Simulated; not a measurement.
The numbers below are computed, except where a source is named.
All-electron atom: Sn2+ in [Kr] 4d10 5s2. Code: a radial shooting solver on a logarithmic mesh with Libxc functionals. Model: scalar-relativistic Kohn-Sham, PBE, spin-polarised, spherical densities, point nucleus.

Local quantities along the radius. ELF = 1/(1 + alpha^2) is the electron localisation function; alpha = (tau - tau_W)/tau_unif compares the Pauli kinetic energy density with that of the uniform gas (summed over spins); r v_xc is r times the local exchange-correlation potential of spin up (hartree bohr); s = |grad rho|/(2 (3 pi^2)^(1/3) rho^(4/3)) is the reduced gradient; 4 pi r^2 rho is in e/bohr. tau is taken from the large components.

| r (bohr) | ELF | alpha | r v_xc | s | 4 pi r^2 rho |
|---|---|---|---|---|---|
| 0.002745 | 0.999 | 0.02588 | -0.1602 | 0.5413 | 8.627 |
| 0.00317 | 0.999 | 0.02724 | -0.1755 | 0.5278 | 10.81 |
| 0.003661 | 0.999 | 0.02901 | -0.1927 | 0.5180 | 13.45 |
| 0.004228 | 0.999 | 0.03129 | -0.2119 | 0.5117 | 16.62 |
| 0.004883 | 0.999 | 0.03424 | -0.2330 | 0.5088 | 20.35 |
| 0.005639 | 0.999 | 0.03807 | -0.2561 | 0.5093 | 24.66 |
| 0.006512 | 0.998 | 0.04312 | -0.2811 | 0.5133 | 29.55 |
| 0.007521 | 0.998 | 0.04984 | -0.3077 | 0.5209 | 34.94 |
| 0.008686 | 0.997 | 0.05895 | -0.3357 | 0.5323 | 40.68 |
| 0.01003 | 0.995 | 0.07156 | -0.3647 | 0.5479 | 46.54 |
| 0.01158 | 0.992 | 0.08942 | -0.3939 | 0.5678 | 52.20 |
| 0.01338 | 0.987 | 0.1154 | -0.4226 | 0.5925 | 57.25 |
| 0.01545 | 0.977 | 0.1542 | -0.4498 | 0.6216 | 61.24 |
| 0.01784 | 0.956 | 0.2135 | -0.4744 | 0.6545 | 63.76 |
| 0.02061 | 0.914 | 0.3060 | -0.4954 | 0.6885 | 64.52 |
| 0.0238 | 0.831 | 0.4503 | -0.5122 | 0.7179 | 63.54 |
| 0.02749 | 0.691 | 0.6682 | -0.5248 | 0.7314 | 61.20 |
| 0.03174 | 0.518 | 0.9644 | -0.5340 | 0.7118 | 58.34 |
| 0.03666 | 0.379 | 1.280 | -0.5416 | 0.6417 | 56.16 |
| 0.04234 | 0.317 | 1.466 | -0.5545 | 0.5236 | 55.95 |
| 0.04889 | 0.339 | 1.395 | -0.5886 | 0.3952 | 58.65 |
| 0.05647 | 0.439 | 1.131 | -0.6524 | 0.3076 | 64.32 |
| 0.06521 | 0.580 | 0.8518 | -0.7307 | 0.2826 | 71.79 |
| 0.07531 | 0.697 | 0.6601 | -0.8037 | 0.3096 | 78.74 |
| 0.08698 | 0.753 | 0.5730 | -0.8595 | 0.3683 | 82.45 |
| 0.09965 | 0.744 | 0.5861 | -0.8903 | 0.4372 | 81.21 |
| 0.1151 | 0.657 | 0.7222 | -0.8980 | 0.5048 | 74.95 |
| 0.1329 | 0.491 | 1.017 | -0.8850 | 0.5306 | 66.15 |
| 0.1535 | 0.345 | 1.379 | -0.8681 | 0.4658 | 59.00 |
| 0.1773 | 0.322 | 1.452 | -0.8917 | 0.3247 | 57.02 |
| 0.2047 | 0.438 | 1.133 | -0.9927 | 0.2243 | 60.57 |
| 0.2364 | 0.617 | 0.7876 | -1.108 | 0.2296 | 66.03 |
| 0.2731 | 0.737 | 0.5970 | -1.190 | 0.3113 | 67.70 |
| 0.3153 | 0.767 | 0.5504 | -1.210 | 0.4366 | 61.70 |
| 0.3642 | 0.696 | 0.6602 | -1.159 | 0.5897 | 48.86 |
| 0.4206 | 0.466 | 1.070 | -1.053 | 0.7224 | 34.33 |
| 0.4857 | 0.223 | 1.869 | -0.9331 | 0.6688 | 23.96 |
| 0.561 | 0.209 | 1.946 | -0.9099 | 0.3646 | 20.36 |
| 0.6479 | 0.443 | 1.121 | -1.076 | 0.1985 | 21.61 |
| 0.7482 | 0.692 | 0.6669 | -1.195 | 0.2520 | 23.45 |
| 0.8641 | 0.764 | 0.5557 | -1.252 | 0.3783 | 22.74 |
| 0.9979 | 0.734 | 0.6013 | -1.234 | 0.5216 | 19.07 |
| 1.152 | 0.635 | 0.7583 | -1.159 | 0.6718 | 14.03 |
| 1.331 | 0.487 | 1.027 | -1.054 | 0.8189 | 9.355 |
| 1.537 | 0.350 | 1.362 | -0.9486 | 0.9436 | 5.922 |
| 1.775 | 0.281 | 1.599 | -0.8609 | 1.040 | 3.720 |
| 2.05 | 0.288 | 1.573 | -0.7917 | 1.153 | 2.356 |
| 2.368 | 0.357 | 1.342 | -0.7207 | 1.366 | 1.463 |
| 2.734 | 0.461 | 1.081 | -0.6287 | 1.765 | 0.8434 |
| 3.158 | 0.558 | 0.8902 | -0.5386 | 2.457 | 0.4288 |
| 3.647 | 0.618 | 0.7861 | -0.4809 | 3.668 | 0.1842 |
| 4.212 | 0.627 | 0.7706 | -0.4175 | 5.920 | 0.06403 |
| 4.864 | 0.572 | 0.8648 | -0.3144 | 10.42 | 0.01720 |
| 5.618 | 0.436 | 1.137 | -0.2012 | 20.14 | 0.003420 |
| 6.488 | 0.240 | 1.777 | -0.1114 | 43.35 | 0.0004830 |

On this mesh the ELF has minima near r = 0.042, 0.18, 0.56, 1.8 bohr, which separate the shells, and maxima near 0.087 (0.75), 0.32 (0.77), 0.86 (0.76), 4.2 (0.63).

The calculation behind this took 0.33 s of wall time on one thread (processor not recorded).
